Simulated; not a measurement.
**Nudged elastic band run: BH$_{5}$O$_{3}$**

input.yaml

```yaml
crystal:
  periodic: [false, false, false]
  atoms:
    - { symbol: B, position_ang: [-0.081451, -0.748166, -0.064462] }
    - { symbol: O, position_ang: [0.01576, -1.205535, 1.219561] }
    - { symbol: H, position_ang: [-0.781397, -1.257156, 1.720161] }
    - { symbol: O, position_ang: [1.045938, -0.657159, -0.803619] }
    - { symbol: H, position_ang: [1.821159, -0.928982, -0.337941] }
    - { symbol: O, position_ang: [-1.240981, -0.372512, -0.663083] }
    - { symbol: H, position_ang: [-2.027447, -0.436919, -0.147859] }
    - { symbol: H, position_ang: [0.077015, 2.975716, 0.621948] }
    - { symbol: H, position_ang: [0.173203, 3.112913, 1.334492] }
basis:
  gaussian: { orbitals: def2-mTZVP }
hamiltonian:
  xc: hf
neb:
  order_check: false
  images: 7
  f_tol: 0.05
  max_iterations: 60
  final_atoms:
    - { symbol: B, position_ang: [0.10030906, 0.96335585, -1.04879368] }
    - { symbol: O, position_ang: [-0.35663036, -0.95614394, 1.8517248] }
    - { symbol: H, position_ang: [-0.31691749, -0.59489595, 2.72574925] }
    - { symbol: O, position_ang: [1.20737965, 0.32816803, -0.59292339] }
    - { symbol: H, position_ang: [1.07316632, -0.20826232, 0.17590519] }
    - { symbol: O, position_ang: [-1.11804526, 0.85466454, -0.47026294] }
    - { symbol: H, position_ang: [-1.14830181, 0.29382232, 0.29308413] }
    - { symbol: H, position_ang: [0.20742908, 1.65290494, -2.00743079] }
    - { symbol: H, position_ang: [-0.64659019, -1.85141348, 1.95214544] }
  initial_path:
    images:
      - { positions_ang: [[-0.081451, -0.748166, -0.064462], [0.01576, -1.205535, 1.219561], [-0.781397, -1.257156, 1.720161], [1.045938, -0.657159, -0.803619], [1.821159, -0.928982, -0.337941], [-1.240981, -0.372512, -0.663083], [-2.027447, -0.436919, -0.147859], [0.077015, 2.975716, 0.621948], [0.173203, 3.112913, 1.334492]] }
      - { positions_ang: [[-0.06156701, -0.56159023, -0.0484317], [0.01404955, -0.90189863, 1.35456882], [-0.81059603, -1.01067287, 1.8161258], [1.08815892, -0.49411435, -0.78092374], [1.74453518, -0.93611519, -0.46938186], [-1.23756843, -0.28124814, -0.67175975], [-1.95429693, -0.5410314, -0.23112718], [0.07433366, 2.58515689, 0.5815392], [0.14475008, 2.62371393, 1.32858841]] }
      - { positions_ang: [[-0.04168303, -0.37501447, -0.03240139], [0.01233911, -0.59826225, 1.48957664], [-0.83979505, -0.76418975, 1.9120906], [1.13037984, -0.33106971, -0.75822848], [1.66791136, -0.94324839, -0.60082273], [-1.23415585, -0.18998428, -0.6804365], [-1.88114686, -0.64514381, -0.31439537], [0.07165232, 2.19459779, 0.5411304], [0.11629717, 2.13451486, 1.32268481]] }
      - { positions_ang: [[-0.02179904, -0.1884387, -0.01637109], [0.01062866, -0.29462588, 1.62458446], [-0.86899408, -0.51770662, 2.0080554], [1.17260076, -0.16802506, -0.73553322], [1.59128753, -0.95038158, -0.73226359], [-1.23074328, -0.09872042, -0.68911324], [-1.8079968, -0.74925621, -0.39766355], [0.06897099, 1.80403868, 0.50072161], [0.08784425, 1.6453158, 1.31678122]] }
      - { positions_ang: [[-0.00191505, -0.00186294, -0.00034078], [0.00891821, 0.0090105, 1.75959229], [-0.8981931, -0.2712235, 2.1040202], [1.21482168, -0.00498042, -0.71283795], [1.51466371, -0.95751478, -0.86370446], [-1.2273307, -0.00745656, -0.69778999], [-1.73484673, -0.85336862, -0.48093173], [0.06628965, 1.41347958, 0.46031281], [0.05939133, 1.15611673, 1.31087763]] }
      - { positions_ang: [[0.02364098, 0.23944176, -0.26245401], [-0.08246893, -0.23227811, 1.78262541], [-0.7528742, -0.35214161, 2.25945246], [1.21296117, 0.07830669, -0.68285931], [1.40428936, -0.77020166, -0.60380205], [-1.20000934, 0.20807372, -0.64090823], [-1.5882105, -0.56657088, -0.28742777], [0.10157451, 1.47333592, -0.15662309], [-0.11710405, 0.40423418, 1.47119458]] }
      - { positions_ang: [[0.049197, 0.48074646, -0.52456723], [-0.17385607, -0.47356672, 1.80565854], [-0.6075553, -0.43305972, 2.41488473], [1.21110067, 0.16159381, -0.65288067], [1.29391502, -0.58288855, -0.34389964], [-1.17268798, 0.42360399, -0.58402647], [-1.44157427, -0.27977315, -0.0939238], [0.13685936, 1.53319226, -0.77355899], [-0.29359943, -0.34764838, 1.63151153]] }
      - { positions_ang: [[0.07475303, 0.72205116, -0.78668046], [-0.26524321, -0.71485533, 1.82869167], [-0.4622364, -0.51397784, 2.57031699], [1.20924016, 0.24488092, -0.62290203], [1.18354067, -0.39557543, -0.08399722], [-1.14536662, 0.63913427, -0.5271447], [-1.29493804, 0.00702459, 0.09958017], [0.17214422, 1.5930486, -1.39049489], [-0.47009481, -1.09953093, 1.79182848]] }
      - { positions_ang: [[0.10030906, 0.96335585, -1.04879368], [-0.35663036, -0.95614394, 1.8517248], [-0.31691749, -0.59489595, 2.72574925], [1.20737965, 0.32816803, -0.59292339], [1.07316632, -0.20826232, 0.17590519], [-1.11804526, 0.85466454, -0.47026294], [-1.14830181, 0.29382232, 0.29308413], [0.20742908, 1.65290494, -2.00743079], [-0.64659019, -1.85141348, 1.95214544]] }
```

Command:

```bash
$ dft run input.yaml --threads 1 --pin off --max-ram 2048MiB --backend cpu --events-out ev --progress --plain --runs-dir out
```

Output, in part (warnings, iteration lines, the closing report on the highest movable image, with atoms numbered from 0):

```
NEB end point (image 0): max|allowed force component| = 8.521e-3 eV/Å (the criterion of neb.relax_end_points is 1.000e-2)
NEB end point (image 8): max|allowed force component| = 2.051e-2 eV/Å (the criterion of neb.relax_end_points is 1.000e-2)
NEB iter   1: max|band force component| = 9.415e2 eV/Å  barrier→ = 165.7337 eV  barrier← = 165.0544 eV  Δτ_max = 0.1994 Å  (333 SCF iters)
NEB iter   2: max|band force component| = 2.014e2 eV/Å  barrier→ = 45.0806 eV  barrier← = 44.4013 eV  Δτ_max = 0.2000 Å  (270 SCF iters)
NEB iter   3: max|band force component| = 1.728e2 eV/Å  barrier→ = 28.5609 eV  barrier← = 27.8816 eV  Δτ_max = 0.1826 Å  (263 SCF iters)
NEB iter   4: max|band force component| = 1.055e2 eV/Å  barrier→ = 17.9037 eV  barrier← = 17.2244 eV  Δτ_max = 0.1865 Å  (254 SCF iters)
NEB iter   5: max|band force component| = 5.322e1 eV/Å  barrier→ = 13.1714 eV  barrier← = 12.4921 eV  Δτ_max = 0.1005 Å  (263 SCF iters)
NEB iter   6: max|band force component| = 3.441e1 eV/Å  barrier→ = 11.5405 eV  barrier← = 10.8612 eV  Δτ_max = 0.0996 Å  (259 SCF iters)
NEB iter   7: max|band force component| = 4.385e1 eV/Å  barrier→ = 11.3357 eV  barrier← = 10.6564 eV  Δτ_max = 0.0524 Å  (261 SCF iters)
NEB iter   8: max|band force component| = 3.434e1 eV/Å  barrier→ = 10.1481 eV  barrier← = 9.4688 eV  Δτ_max = 0.0504 Å  (259 SCF iters)
NEB iter   9: max|band force component| = 2.451e1 eV/Å  barrier→ = 7.4663 eV  barrier← = 6.7870 eV  Δτ_max = 0.0502 Å  (261 SCF iters)
NEB iter  10: max|band force component| = 2.155e1 eV/Å  barrier→ = 6.4505 eV  barrier← = 5.7711 eV  Δτ_max = 0.1006 Å  (257 SCF iters)
NEB iter  11: max|band force component| = 1.117e1 eV/Å  barrier→ = 3.4135 eV  barrier← = 2.7342 eV  Δτ_max = 0.1994 Å  (259 SCF iters)
NEB iter  12: max|band force component| = 4.291e0 eV/Å  barrier→ = 3.4854 eV  barrier← = 2.8061 eV  Δτ_max = 0.1985 Å  (255 SCF iters)
NEB iter  13: max|band force component| = 2.864e0 eV/Å  barrier→ = 4.0546 eV  barrier← = 3.3753 eV  Δτ_max = 0.2000 Å  (258 SCF iters)
NEB iter  14: max|band force component| = 4.020e0 eV/Å  barrier→ = 3.4485 eV  barrier← = 2.7692 eV  Δτ_max = 0.1002 Å  (258 SCF iters)
NEB iter  15: max|band force component| = 5.537e0 eV/Å  barrier→ = 2.9737 eV  barrier← = 2.2944 eV  Δτ_max = 0.0502 Å  (252 SCF iters)
NEB iter  16: max|band force component| = 3.361e0 eV/Å  barrier→ = 2.4891 eV  barrier← = 1.8097 eV  Δτ_max = 0.0507 Å  (260 SCF iters)
NEB iter  17: max|band force component| = 1.774e0 eV/Å  barrier→ = 2.1823 eV  barrier← = 1.5030 eV  Δτ_max = 0.1021 Å  (258 SCF iters)
NEB iter  18: max|band force component| = 1.428e0 eV/Å  barrier→ = 1.9274 eV  barrier← = 1.2481 eV  Δτ_max = 0.0503 Å  (257 SCF iters)
NEB iter  19: max|band force component| = 1.296e0 eV/Å  barrier→ = 1.7116 eV  barrier← = 1.0323 eV  Δτ_max = 0.0507 Å  (259 SCF iters)
NEB iter  20: max|band force component| = 6.380e-1 eV/Å  barrier→ = 1.5375 eV  barrier← = 0.8582 eV  Δτ_max = 0.1031 Å  (259 SCF iters)
NEB iter  21: max|band force component| = 7.284e-1 eV/Å  barrier→ = 1.3366 eV  barrier← = 0.6573 eV  Δτ_max = 0.0504 Å  (256 SCF iters)
NEB iter  22: max|band force component| = 6.460e-1 eV/Å  barrier→ = 1.2584 eV  barrier← = 0.5791 eV  CI = image 3  Δτ_max = 0.0500 Å  (259 SCF iters)
NEB iter  23: max|band force component| = 5.925e-1 eV/Å  barrier→ = 1.2185 eV  barrier← = 0.5392 eV  CI = image 3  Δτ_max = 0.1000 Å  (260 SCF iters)
NEB iter  24: max|band force component| = 5.373e-1 eV/Å  barrier→ = 1.2596 eV  barrier← = 0.5803 eV  CI = image 3  Δτ_max = 0.1001 Å  (258 SCF iters)
NEB iter  25: max|band force component| = 6.291e-1 eV/Å  barrier→ = 1.3129 eV  barrier← = 0.6336 eV  CI = image 3  Δτ_max = 0.1006 Å  (259 SCF iters)
NEB iter  26: max|band force component| = 1.291e0 eV/Å  barrier→ = 1.4103 eV  barrier← = 0.7310 eV  CI = image 3  Δτ_max = 0.1003 Å  (257 SCF iters)
NEB iter  27: max|band force component| = 1.712e0 eV/Å  barrier→ = 1.4666 eV  barrier← = 0.7873 eV  CI = image 3  Δτ_max = 0.1996 Å  (254 SCF iters)
NEB iter  28: max|band force component| = 2.782e0 eV/Å  barrier→ = 1.7283 eV  barrier← = 1.0490 eV  CI = image 3  Δτ_max = 0.1953 Å  (256 SCF iters)
NEB iter  29: max|band force component| = 5.260e0 eV/Å  barrier→ = 2.4542 eV  barrier← = 1.7749 eV  CI = image 3  Δτ_max = 0.1013 Å  (257 SCF iters)
NEB iter  30: max|band force component| = 4.929e0 eV/Å  barrier→ = 2.9016 eV  barrier← = 2.2223 eV  CI = image 3  Δτ_max = 0.2000 Å  (257 SCF iters)
NEB iter  31: max|band force component| = 4.652e0 eV/Å  barrier→ = 3.6666 eV  barrier← = 2.9873 eV  CI = image 3  Δτ_max = 0.2000 Å  (258 SCF iters)
NEB iter  32: max|band force component| = 4.395e0 eV/Å  barrier→ = 4.2242 eV  barrier← = 3.5449 eV  CI = image 3  Δτ_max = 0.2000 Å  (257 SCF iters)
NEB iter  33: max|band force component| = 3.530e0 eV/Å  barrier→ = 4.4355 eV  barrier← = 3.7562 eV  CI = image 3  Δτ_max = 0.2000 Å  (259 SCF iters)
NEB iter  34: max|band force component| = 2.262e0 eV/Å  barrier→ = 3.9114 eV  barrier← = 3.2321 eV  CI = image 3  Δτ_max = 0.2000 Å  (258 SCF iters)
NEB iter  35: max|band force component| = 8.043e-1 eV/Å  barrier→ = 3.4660 eV  barrier← = 2.7866 eV  CI = image 3  Δτ_max = 0.1986 Å  (257 SCF iters)
NEB iter  36: max|band force component| = 7.561e-1 eV/Å  barrier→ = 3.4424 eV  barrier← = 2.7631 eV  CI = image 3  Δτ_max = 0.1015 Å  (256 SCF iters)
NEB iter  37: max|band force component| = 6.342e-1 eV/Å  barrier→ = 3.3639 eV  barrier← = 2.6846 eV  CI = image 3  Δτ_max = 0.1001 Å  (255 SCF iters)
NEB iter  38: max|band force component| = 5.624e-1 eV/Å  barrier→ = 3.3202 eV  barrier← = 2.6409 eV  CI = image 3  Δτ_max = 0.1016 Å  (255 SCF iters)
NEB iter  39: max|band force component| = 5.120e-1 eV/Å  barrier→ = 3.2819 eV  barrier← = 2.6026 eV  CI = image 3  Δτ_max = 0.1000 Å  (258 SCF iters)
NEB iter  40: max|band force component| = 2.014e0 eV/Å  barrier→ = 3.2524 eV  barrier← = 2.5730 eV  CI = image 3  Δτ_max = 0.0500 Å  (254 SCF iters)
NEB iter  41: max|band force component| = 4.090e-1 eV/Å  barrier→ = 3.2388 eV  barrier← = 2.5595 eV  CI = image 3  Δτ_max = 0.0998 Å  (258 SCF iters)
NEB iter  42: max|band force component| = 4.002e-1 eV/Å  barrier→ = 3.2133 eV  barrier← = 2.5340 eV  CI = image 3  Δτ_max = 0.1003 Å  (261 SCF iters)
NEB iter  43: max|band force component| = 2.620e-1 eV/Å  barrier→ = 3.1957 eV  barrier← = 2.5164 eV  CI = image 3  Δτ_max = 0.1001 Å  (261 SCF iters)
NEB iter  44: max|band force component| = 1.641e-1 eV/Å  barrier→ = 3.1821 eV  barrier← = 2.5028 eV  CI = image 3  Δτ_max = 0.1001 Å  (256 SCF iters)
NEB iter  45: max|band force component| = 2.471e-1 eV/Å  barrier→ = 3.1745 eV  barrier← = 2.4951 eV  CI = image 3  Δτ_max = 0.0500 Å  (258 SCF iters)
NEB iter  46: max|band force component| = 2.488e-1 eV/Å  barrier→ = 3.1695 eV  barrier← = 2.4902 eV  CI = image 3  Δτ_max = 0.0250 Å  (256 SCF iters)
NEB iter  47: max|band force component| = 1.700e-1 eV/Å  barrier→ = 3.1673 eV  barrier← = 2.4880 eV  CI = image 3  Δτ_max = 0.0250 Å  (259 SCF iters)
NEB iter  48: max|band force component| = 5.271e-2 eV/Å  barrier→ = 3.1661 eV  barrier← = 2.4868 eV  CI = image 3  Δτ_max = 0.0334 Å  (259 SCF iters)
NEB iter  49: max|band force component| = 5.808e-2 eV/Å  barrier→ = 3.1654 eV  barrier← = 2.4861 eV  CI = image 3  Δτ_max = 0.0167 Å  (260 SCF iters)
NEB iter  50: max|band force component| = 5.560e-2 eV/Å  barrier→ = 3.1649 eV  barrier← = 2.4855 eV  CI = image 3  Δτ_max = 0.0083 Å  (262 SCF iters)
NEB iter  51: max|band force component| = 4.564e-2 eV/Å  barrier→ = 3.1645 eV  barrier← = 2.4852 eV  CI = image 3  Δτ_max = 0.0000 Å  (676 SCF iters)
Total energy: -6865.32069360 eV, -252.2958820081 hartree
Atom 0 at    -0.029974     0.042956     0.216883 Å, force    -0.000952    -0.059587    -0.025968 eV/Å
Atom 1 at    -0.016207    -0.018640     1.746203 Å, force    -0.003830    -0.018590     0.005972 eV/Å
Atom 2 at    -0.891592    -0.173609     2.077717 Å, force    -0.001908     0.000360     0.000703 eV/Å
Atom 3 at     1.102546    -0.541599    -0.302848 Å, force    -0.014825     0.010800     0.001476 eV/Å
Atom 4 at     1.241312    -0.372820    -1.221345 Å, force     0.005120    -0.004177     0.000973 eV/Å
Atom 5 at    -1.292437    -0.146965    -0.321041 Å, force     0.006508    -0.006300     0.022140 eV/Å
Atom 6 at    -1.338866    -0.877461    -0.917773 Å, force     0.003649     0.010125    -0.008812 eV/Å
Atom 7 at     0.149364     1.487429     0.319130 Å, force     0.003376     0.029729     0.004692 eV/Å
Atom 8 at     0.077653     1.082909     1.282273 Å, force     0.002862     0.037641    -0.001176 eV/Å
Dipole moment:    -0.247427    -0.044622    -0.141876 e Å
```

The run converged. Neighbouring images differ by up to 2.9 eV, so the band resolves the path poorly. A vibrational analysis at the climbing image gives one clearly imaginary mode, 2012i cm⁻¹: a first-order saddle point. The orbitals stay closed-shell, which can raise the energy where a bond breaks towards radicals; this wasn't checked here.

Final band (atoms are numbered from 1 in the order of the input):

```tsv
image	path coordinate (Å)	energy (eV)	B1–O2 (Å)	H8–H9 (Å)	B1–H8 (Å)
0	0.00	0.00	1.37	0.73	3.79
1	1.50	0.04	1.37	0.73	3.03
2	3.00	0.22	1.36	0.73	2.50
3	4.49	3.16	1.53	1.05	1.46
4	5.93	1.08	2.57	2.04	1.19
5	7.36	0.92	3.21	3.64	1.18
6	8.80	0.84	3.43	4.20	1.18
7	10.23	0.76	3.47	5.33	1.18
8	11.66	0.68	3.51	5.36	1.19
```

Run time: 7.2 min on 1 thread of Intel(R) Xeon(R) 6975P-C (Granite Rapids), on a shared host, peak memory 0.21 GiB.
